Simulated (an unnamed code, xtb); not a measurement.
Isomers of C4H10BNO2 in order of energy

5 gas-phase structures of C4H10BNO2, from a drawn sample of its isomers (lower ones may exist). Each was relaxed with GFN2-xTB; where two conformers were screened, the lower at r2SCAN-D4/def2-SVP is listed:

A. `C=CCN(C)B(O)O`, a singlet
B. `CNB1OCCCO1`, a singlet
C. `CCOB(C)NC=O`, a singlet
D. `NCC1COBOC1`, a singlet
E. `C=C(C)COB(N)O`, a singlet

Question: Which do you expect lowest at r2SCAN-D4/def2-SVP, and how would the others follow?

Answer: Calculated order at r2SCAN-D4/def2-SVP: B (0.0), E (6.1), A (11.7), C (14.4), D (32.7) kcal/mol.

Energies above the lowest of each column, in kcal/mol; the last columns are at B3LYP/def2-SVP geometries and were run for some of them only (a dash: not run or not comparable):

```
structure  GFN2-xTB  HF/STO-3G  r2SCAN-D4/def2-SVP  B3LYP/def2-SVP  CCSD(T)/def2-SVP + ΔMP2/def2-TZVPP
        B       0.0        0.0                 0.0             0.0                                 1.0
        E      22.4       48.6                 6.1             5.2                                 0.0
        A      20.3       56.3                11.7            10.2                                 4.9
        C      27.3       51.4                14.4            13.3                                   –
        D      17.4       35.3                32.7               –                                   –
```

CCSD(T)/def2-SVP + ΔMP2/def2-TZVPP has B and E within 1 kcal/mol of each other at the bottom, and every level picks one of them. CCSD(T)/def2-SVP + ΔMP2/def2-TZVPP orders those it was run on as E (0.0), B (1.0), A (4.9) kcal/mol. Less than 1 kcal/mol parts E and B, so the order within that pair means little. Flexible structures stand in one conformer each, not always the lowest. Frequencies (GFN2-xTB) were run for A, B, E alone. The ΔMP2 step shifts differences by up to 4.6 kcal/mol, which makes them less sure. ΔMP2 is the change of the MP2 energy from the smaller to the larger basis.

Over these structures GFN2-xTB departs from r2SCAN-D4/def2-SVP by 9.7 kcal/mol on average once a common shift is removed. The r2SCAN-D4/def2-SVP energy: about 2.2 s on a shared host (unnamed code).

Hardware used for the timed runs behind this: 4 threads of Arm Neoverse V1. The machines were shared, and the unnamed code was a development build.
